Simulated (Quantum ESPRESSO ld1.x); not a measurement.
Pa74+, configuration [Ne] 3s2 3p5. Calculated with ld1.x of Quantum ESPRESSO 7.5: scalar-relativistic Kohn-Sham, LDA (Slater exchange, VWN5 correlation), spin-polarised, spherical densities, point nucleus; open shells are filled with parallel spins first.

Normalised radial functions P(r) = r R(r), r in bohr:

r	3p down
0.0006845	0.0120
0.0008495	0.0169
0.001046	0.0236
0.001298	0.0334
0.001611	0.0471
0.001999	0.0665
0.002462	0.0924
0.003055	0.1297
0.003792	0.1813
0.004706	0.2519
0.005794	0.3433
0.007191	0.4684
0.008925	0.6302
0.01108	0.8318
0.01364	1.0613
0.01693	1.3230
0.02101	1.5773
0.02607	1.7684
0.0321	1.8154
0.03984	1.6250
0.04945	1.1029
0.06137	0.2238
0.07616	-0.9104
0.09377	-1.9999
0.1164	-2.7763
0.1444	-2.9012
0.1793	-2.3591
0.2207	-1.5044
0.2739	-0.6997
0.34	-0.2267
0.422	-0.0474

3p down: eigenvalue -9812.3 eV, 1 radial node at r = 0.0642 bohr, <r> = 0.143 bohr, 90 % of the charge inside 0.212 bohr.

Time and hardware: the run behind this took 0.62 s on one thread (processor not recorded).
